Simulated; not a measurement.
A set of 12 reactions (hydrogenolysis), with CCSD(T)/CBS values in kJ/mol:

```csv
reaction,ΔE
`CC#CCCCC` + H₂ → `CC#CCCC` + CH₄,-67.0
`C#CCOC` + H₂ → `COC` + `C#C`,-45.3
`NB[SiH2][SiH3]` + H₂ → `BN` + `[SiH3][SiH3]`,-30.4
`CC(C)CC(=O)O` + H₂ → `O=CO` + `CC(C)C`,-29.2
`[OH][Ga]([SH])[Br]` + H₂ → `[OH][GaH][SH]` + HBr,102.6
`BS[SiH](C)Cl` + H₂ → `C[SiH2]Cl` + `BS`,39.3
`OC(F)(Cl)Cl` + H₂ → `OC(F)Cl` + HCl,-100.5
`CSC[CH2][AlH2]` + H₂ → `CSC` + `[CH3][AlH2]`,-24.9
`FCOC(F)F` + H₂ → `FCF` + `OCF`,-45.5
`CCB(O)BCl` + H₂ → `CCBO` + `BCl`,-41.0
`[CH3][Ge]([NH2])([F])[SH]` + H₂ → `[CH3][GeH]([F])[SH]` + NH₃,-1.1
`[NH2][Al]([OH])[SH]` + H₂ → `[OH][AlH][SH]` + NH₃,67.8
```

Gas-phase electronic energies from the program, PBE0-D4/def2-TZVP geometries. CCSD(T)/CBS adds triple-zeta CCSD(T) − MP2 to the extrapolated MP2 energy (def2 sets, frozen cores). This one scheme is used for every species. DFT in def2-TZVPP. B3LYP here is the variant with VWN-RPA as its local correlation; programs differ in this. For Br, Ga, Ge outer-core shells are correlated without core-valence functions, which leaves a few kJ/mol of doubt a bond. Scalar relativity is left out up to krypton. One conformer a species, not always the lowest. Close contacts that the SMILES don't draw, and that count in the energies: Al···S 2.49 Å in `CSC[CH2][AlH2]`.

Q: Give the mean, mean absolute and largest difference (level minus CCSD(T)/CBS, kJ/mol) for: PBE-D4, r2SCAN-D4, ωB97X-V, B2PLYP, PBE, r2SCAN, PBE0, B3LYP, HF/def2-TZVPP, SCS-MP2/def2-TZVPP, CCSD/def2-TZVPP, CCSD(T)/def2-TZVPP, SCS-MP2/def2-QZVPP, CCSD/CBS(def2). (An estimate is asked.)

A: Computed: 
| level | mean | mean absolute | largest |
| --- | --- | --- | --- |
| PBE-D4 | 3.4 | 6.2 | 12.8 |
| r2SCAN-D4 | 3.6 | 4.1 | 11.2 |
| ωB97X-V | -1.4 | 3.2 | 6.7 |
| B2PLYP | -6.8 | 6.8 | -15.1 |
| PBE | -3.2 | 6.4 | -10.7 |
| r2SCAN | 1.8 | 3.2 | 10.0 |
| PBE0 | -5.6 | 5.9 | -10.8 |
| B3LYP | -12.6 | 12.6 | -26.5 |
| HF/def2-TZVPP | -23.1 | 23.1 | -44.5 |
| SCS-MP2/def2-TZVPP | -2.3 | 3.3 | -8.3 |
| CCSD/def2-TZVPP | -6.6 | 6.6 | -12.6 |
| CCSD(T)/def2-TZVPP | -1.5 | 2.2 | -5.7 |
| SCS-MP2/def2-QZVPP | -1.7 | 2.8 | -7.3 |
| CCSD/CBS(def2) | -5.1 | 5.1 | -9.0 |

The largest T1 diagnostic in the set is 0.016, for `O=CO` (customary mark 0.02).

CCSD(T)/CBS is a level of theory with its own doubt, and the functionals carry their triple-zeta basis error, so these figures describe this set and don't rank the functionals.

Wall times of runs on species here (2 to 19 atoms): PBE-D4/def2-TZVPP single point (36 runs), 0.1 to 6.5 s each on 2 to 4 threads, plus one NVIDIA H100 GPU for 3 of the runs; wB97X-V/def2-TZVPP single point (36 runs), 0.15 to 15 s each on 2 to 4 threads, plus one NVIDIA H100 GPU for 3 of the runs; MP2/def2-QZVPP single point (24 runs), 3.7 to 40 s each on 2 to 4 threads, plus one NVIDIA H100 GPU for 4 of the runs; PBE0-D4/def2-TZVP vibrational analysis (31 runs), 0.15 s to 4 min each on 2 to 4 threads, plus one NVIDIA H100 GPU for one of the runs. They ran on various AMD EPYC, Arm Neoverse and Intel Xeon processors (where recorded). Some hosts and some GPUs were shared, and the program was a development build.
